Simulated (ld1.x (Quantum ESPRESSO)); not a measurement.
PBE ultrasoft dataset for molybdenum (Mo), scalar-relativistic all-electron reference.

Input for ld1.x (Quantum ESPRESSO) 7.5:

```
&input
   title='Mo', zed=42., rel=1, dft='PBE', iswitch=3,
   config='[Kr] 4d6 5s0 5p0',
   nld=3, rlderiv=2.55, eminld=-7.0, emaxld=5.0, deld=0.02
 /
 &inputp
   pseudotype=3, tm=.true., lloc=-1, rcloc=1.45,
   nlcc=.false.,
   which_augfun='PSQ', rmatch_augfun_nc=.true.,
   file_pseudopw='Mo.UPF', file_wfcaegen='ae.wfc', file_wfcncgen='nc.wfc', file_beta='beta', file_chi='chi', file_wfcusgen='us.wfc'
 /
6
4S  1  0   2.00   0.00  1.45  1.85  0.0
5S  2  0   0.00   0.00  1.45  1.85  0.0
4P  2  1   6.00   0.00  1.90  2.25  0.0
5P  3  1   0.00   0.00  1.90  2.25  0.0
4D  3  2   6.00   0.00  1.95  2.35  0.0
4D  3  2   0.00   1.15  1.95  2.35  0.0
 &test
   configts(1)='4s2 4p6 4d6 5s0 5p0'
 /
```

Command:

```bash
ld1.x < Mo.in > Mo.out
```

Output (shortened: banner, matrices, multipoles, cross overlaps and the repeated all-electron block are left out):

```
Program LD1 v.7.5
     --------------------------- All-electron run ----------------------------

     Mo
     scalar relativistic calculation

     atomic number is 42.00
     dft =PBE   lsd =0 sic =0 latt =0  beta=0.20 tr2=1.0E-14
     Exchange-correlation= PBE
                           (   1   4   3   4   0   0   0)
     mesh =1229 r(mesh) = 100.71859 a.u. xmin = -7.00 dx = 0.01250
     1 Ry =  13.60569312 eV, c = 137.03599908

     n l     nl                  e(Ry)          e(Ha)          e(eV)
     1 0     1S 1( 2.00)     -1456.7862      -728.3931    -19820.5863
     2 0     2S 1( 2.00)      -205.6033      -102.8017     -2797.3757
     2 1     2P 1( 6.00)      -183.7851       -91.8926     -2500.5243
     3 0     3S 1( 2.00)       -34.8602       -17.4301      -474.2977
     3 1     3P 1( 6.00)       -27.7096       -13.8548      -377.0082
     4 0     4S 1( 2.00)        -4.5722        -2.2861       -62.2073
     4 1     4P 1( 6.00)        -2.6790        -1.3395       -36.4495
     3 2     3D 1(10.00)       -16.0765        -8.0383      -218.7323
     4 2     4D 1( 6.00)        -0.1696        -0.0848        -2.3082
     5 0     5S 1( 0.00)        -0.2538        -0.1269        -3.4532
     5 1     5P 1( 0.00)        -0.0555        -0.0278        -0.7555

     final scf error:  5.6E-15 reached in  37 iterations

     Etot =   -8097.187759 Ry,   -4048.593879 Ha, -110167.851807 eV

     Ekin =    8348.856550 Ry,    4174.428275 Ha,  113591.980145 eV
     Encl =  -19520.588888 Ry,   -9760.294444 Ha, -265591.141991 eV
     Eh   =    3321.676875 Ry,    1660.838437 Ha,   45193.716209 eV
     Exc  =    -247.132295 Ry,    -123.566148 Ha,   -3362.406170 eV

     normalization and overlap integrals

     s(1S/1S) =  1.000000  <r> =   0.0352  <r2> =    0.0017  r(max) =   0.0229
     s(2S/2S) =  1.000000  <r> =   0.1537  <r2> =    0.0279  r(max) =   0.1303
     s(2P/2P) =  1.000000  <r> =   0.1339  <r2> =    0.0219  r(max) =   0.1041
     s(3S/3S) =  1.000000  <r> =   0.4289  <r2> =    0.2107  r(max) =   0.3819
     s(3P/3P) =  1.000000  <r> =   0.4306  <r2> =    0.2158  r(max) =   0.3771
     s(4S/4S) =  1.000000  <r> =   1.1102  <r2> =    1.3989  r(max) =   0.9874
     s(4P/4P) =  1.000000  <r> =   1.2441  <r2> =    1.7800  r(max) =   1.0777
     s(3D/3D) =  1.000000  <r> =   0.4153  <r2> =    0.2074  r(max) =   0.3246
     s(4D/4D) =  1.000000  <r> =   2.1686  <r2> =    6.1807  r(max) =   1.4012
     s(5S/5S) =  1.000000  <r> =   3.7713  <r2> =   16.5225  r(max) =   3.0414
     s(5P/5P) =  1.000000  <r> =   6.0091  <r2> =   43.3459  r(max) =   4.4809

     ------------------------ End of All-electron run ------------------------

     --------------------- Generating US pseudopotential ---------------------

      Generating local potential from pseudized AE potential:
      Matching radius rcloc =   1.4500

      Local pseudo, rcloc= 1.437 Estimated cut-off energy=    12.19 Ry
      Wfc-us  4S rcutus= 1.845  Estimated cut-off energy=    16.23 Ry
      Wfc-us  5S rcutus= 1.845  Estimated cut-off energy=    32.86 Ry
      Wfc-us  4P rcutus= 2.253  Estimated cut-off energy=    17.11 Ry
      Wfc-us  5P rcutus= 2.253  Estimated cut-off energy=    32.09 Ry
      Wfc-us  4D rcutus= 2.369  Estimated cut-off energy=    20.52 Ry
      Wfc-us  4D rcutus= 2.369  Estimated cut-off energy=    35.19 Ry

     Q pseudized with Bessel functions
     Expected ecutrho=     155.0632 due to l1=  0   l2=  2

     ------------------- End of pseudopotential generation -------------------

     Computing logarithmic derivative in   2.53730
     Computing logarithmic derivative in   2.53730
     Computing the partial wave expansion
     R is outside the sphere for l=    0 j= 0.00
     R is outside the sphere for l=    0 j= 0.00
     R is outside the sphere for l=    1 j= 0.00
     R is outside the sphere for l=    1 j= 0.00
     R is outside the sphere for l=    2 j= 0.00
     R is outside the sphere for l=    2 j= 0.00

     ---------------------- Testing the pseudopotential ----------------------

     Mo
     scalar relativistic calculation

     atomic number is 42.00   valence charge is 14.00
     dft =PBE   lsd =0 sic =0 latt =0  beta=0.20 tr2=1.0E-14
     mesh =1229 r(mesh) = 100.71859 xmin = -7.00 dx = 0.01250

     n l     nl             e AE (Ry)        e PS (Ry)    De AE-PS (Ry)
     1 0     4S   1( 2.00)       -4.57216       -4.57215       -0.00000
     2 1     4P   1( 6.00)       -2.67899       -2.67899       -0.00000
     3 2     4D   1( 6.00)       -0.16965       -0.16965        0.00000
     2 0     5S   1( 0.00)       -0.25380       -0.25380       -0.00000
     3 1     5P   1( 0.00)       -0.05553       -0.05553       -0.00000

     eps = 2.0E-17  iter =  6

     Etot =   -8097.187759 Ry,   -4048.593879 Ha, -110167.851807 eV
     Etotps =  -136.627030 Ry,     -68.313515 Ha,   -1858.905439 eV

     Ekin =      28.468030 Ry,      14.234015 Ha,     387.327276 eV
     Encl =    -299.707628 Ry,    -149.853814 Ha,   -4077.730009 eV
     Ehrt =     115.041879 Ry,      57.520940 Ha,    1565.224508 eV
     Ecxc =     -15.448411 Ry,      -7.724205 Ha,    -210.186338 eV
     Epseu=      35.019100 Ry,      17.509550 Ha,     476.459125 eV

     ---------------------- End of pseudopotential test ----------------------
```

The ghost test of this file was not conclusive. Its overlap operator is not positive definite in a basis up to 400 Ry (lowest eigenvalue p -0.44, d -0.71), so the file is unfit for use: the generalised eigenproblem breaks down once the basis is large enough, and its test numbers describe a broken file.

Generation and configuration tests took about 1.4 s on one core of a shared server CPU.

Transferability test of the new file with ld1.x, input:

```
&input
   title='Mo', zed=42., rel=1, dft='PBE', iswitch=2,
   config='[Kr] 4d6 5s0 5p0'
 /
 &test
   file_pseudo='Mo.UPF', nconf=8,
   configts(1)='4s2 4p6 4d6 5s0 5p0',
   configts(2)='4s2 4p6 4d5 5s1 5p0',
   configts(3)='4s2 4p6 4d5 5s0 5p0',
   configts(4)='4s2 4p6 4d4 5s0 5p0',
   configts(5)='4s2 4p6 4d5.5 5s0.5 5p0',
   configts(6)='4s2 4p5 4d5 5s1 5p0',
   configts(7)='4s2 4p6 4d4 5s1 5p1',
   configts(8)='4s2 4p6 4d5 5s0 5p1'
 /
```

```bash
ld1.x < Mo.test.in > Mo.test.out
```

Pseudopotential blocks of its output, shortened (energy terms left out):

```
     ---------------------- Testing the pseudopotential ----------------------

     n l     nl             e AE (Ry)        e PS (Ry)    De AE-PS (Ry)
     1 0     4S   1( 2.00)       -4.57216       -4.57215       -0.00000
     2 1     4P   1( 6.00)       -2.67899       -2.67899       -0.00000
     3 2     4D   1( 6.00)       -0.16965       -0.16965        0.00000
     2 0     5S   1( 0.00)       -0.25380       -0.25380       -0.00000
     3 1     5P   1( 0.00)       -0.05553       -0.05553       -0.00000

     eps = 2.0E-17  iter =  6

     Etot =   -8097.187759 Ry,   -4048.593879 Ha, -110167.851807 eV
     Etotps =  -136.627030 Ry,     -68.313515 Ha,   -1858.905439 eV

     ---------------------- End of pseudopotential test ----------------------

          ---------------------- Testing the pseudopotential ----------------------

     n l     nl             e AE (Ry)        e PS (Ry)    De AE-PS (Ry)
     1 0     4S   1( 2.00)       -4.72938       -4.71690       -0.01248  !
     2 1     4P   1( 6.00)       -2.82861       -2.81744       -0.01117  !
     3 2     4D   1( 5.00)       -0.27582       -0.27460       -0.00123
     2 0     5S   1( 1.00)       -0.30034       -0.30098        0.00065
     3 1     5P   1( 0.00)       -0.07669       -0.07881        0.00212

     eps = 2.6E-15  iter = 13

     Etot =   -8097.243804 Ry,   -4048.621902 Ha, -110168.614337 eV
     Etotps =  -136.683939 Ry,     -68.341970 Ha,   -1859.679732 eV
     dEtot_ae =      -0.056045 Ry
     dEtot_ps =      -0.056909 Ry,   Delta E=       0.000865 Ry

     ---------------------- End of pseudopotential test ----------------------

          ---------------------- Testing the pseudopotential ----------------------

     n l     nl             e AE (Ry)        e PS (Ry)    De AE-PS (Ry)
     1 0     4S   1( 2.00)       -5.22677       -5.21674       -0.01003  !
     2 1     4P   1( 6.00)       -3.32867       -3.31956       -0.00911  !
     3 2     4D   1( 5.00)       -0.76541       -0.76424       -0.00117
     2 0     5S   1( 0.00)       -0.72238       -0.72255        0.00017
     3 1     5P   1( 0.00)       -0.43422       -0.43768        0.00346

     eps = 6.3E-17  iter = 11

     Etot =   -8096.737397 Ry,   -4048.368698 Ha, -110161.724320 eV
     Etotps =  -136.177028 Ry,     -68.088514 Ha,   -1852.782849 eV
     dEtot_ae =       0.450362 Ry
     dEtot_ps =       0.450002 Ry,   Delta E=       0.000360 Ry

     ---------------------- End of pseudopotential test ----------------------
```

The test run then stopped with an error in normalize: “negative norm?”.
